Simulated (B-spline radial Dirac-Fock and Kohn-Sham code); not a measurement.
**X-ray form factors of radium in several charge states**

Calculated with a radial finite-basis atomic code, using relativistic Hartree-Fock (Dirac-Fock) wave functions, averaged over the configuration.

Configurations: Ra⁷⁸⁺ [He] 2s2 2p6; Ra⁷⁹⁺ [He] 2s2 2p5; Ra⁸⁰⁺ [He] 2s2 2p4; Ra⁸¹⁺ [He] 2s2 2p3. The first column is f₀ of Ra⁷⁸⁺, the others are differences from it.

```
s (Å⁻¹)   Ra⁷⁸⁺  Δ Ra⁷⁹⁺  Δ Ra⁸⁰⁺  Δ Ra⁸¹⁺
      0  10.000   -1.000   -2.000   -3.000
    0.1   9.998   -1.000   -1.999   -2.999
    0.2   9.991   -0.999   -1.998   -2.997
    0.3   9.979   -0.997   -1.995   -2.992
    0.4   9.963   -0.995   -1.991   -2.986
    0.5   9.943   -0.993   -1.986   -2.979
    0.7   9.888   -0.986   -1.972   -2.958
    0.9   9.816   -0.977   -1.954   -2.932
    1.1   9.727   -0.965   -1.932   -2.899
    1.4   9.564   -0.945   -1.891   -2.838
```
